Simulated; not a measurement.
Results of a calculation; reference values are marked as such.
Neutral scandium, 21 electrons, occupied as [Ne] 3s2 3p4 3d1 4s2 4f2 (not the ground configuration).

Level of theory: scalar-relativistic Kohn-Sham, PBE, spin-polarised, spherical densities, finite nucleus; open shells are filled with parallel spins first; Fermi nuclear charge, rms radius 3.5459 fm (a radial shooting solver on a logarithmic mesh with Libxc functionals).

Energy parts (hartree):
total: -760.86642
kinetic: 766.73325
electron-nucleus: -1790.75983
Hartree: 301.13172
exchange-correlation: -37.97156

Orbitals (lengths in bohr, moments of r in powers of bohr; <r^-3> diverges for s and p1/2; r(90%) holds 90 % of the orbital's charge):
| orbital | occ. | eigenvalue (hartree) | <r^-3> | <1/r> | r(90%) |
|---|---|---|---|---|---|
| 1s up | 1 | -162.7785 | - | 20.77 | 0.130 |
| 1s down | 1 | -162.7525 | - | 20.77 | 0.130 |
| 2s up | 1 | -18.52433 | - | 4.301 | 0.534 |
| 2s down | 1 | -18.48896 | - | 4.303 | 0.533 |
| 2p up | 3 | -15.37627 | 224.4 | 4.206 | 0.506 |
| 2p down | 3 | -15.33380 | 224.4 | 4.207 | 0.505 |
| 3s up | 1 | -2.96879 | - | 1.359 | 1.53 |
| 3s down | 1 | -2.80156 | - | 1.351 | 1.55 |
| 3p up | 3 | -2.15168 | 28.26 | 1.249 | 1.66 |
| 3p down | 1 | -1.99162 | 27.74 | 1.236 | 1.69 |
| 3d up | 1 | -0.92745 | 2.373 | 1.003 | 2.04 |
| 3d down | 0 | -0.79277 | 2.266 | 0.9739 | 2.17 |
| 4s up | 1 | -0.53617 | - | 0.4855 | 3.97 |
| 4s down | 1 | -0.50885 | - | 0.4714 | 4.07 |
| 4p up | 0 | -0.35276 | 3.845 | 0.4195 | 4.61 |
| 4p down | 0 | -0.33276 | 3.642 | 0.4077 | 4.77 |
| 4f up | 2 | -0.02430 | 0.003358 | 0.1191 | 14.5 |
| 5s up | 0 | -0.12157 | - | 0.1847 | 9.84 |

The highest occupied level is 4f up at -0.661 eV. The configuration is held as typed, so some empty levels lie below it. The electron density at the nucleus is 7314 e/bohr^3 (large components only). The spin density at the nucleus is 0.0935 e/bohr^3 (1s -0.6611, 2s -0.1180, 3s 0.4511, 4s 0.4215). The density falls to 0.001 e/bohr^3 at r = 4.42 bohr.

Run on one thread of a shared host, so times are rough (Arm Neoverse V2): 0.27 s of CPU time, 0.27 s wall, 25 iterations on 2437 mesh points.
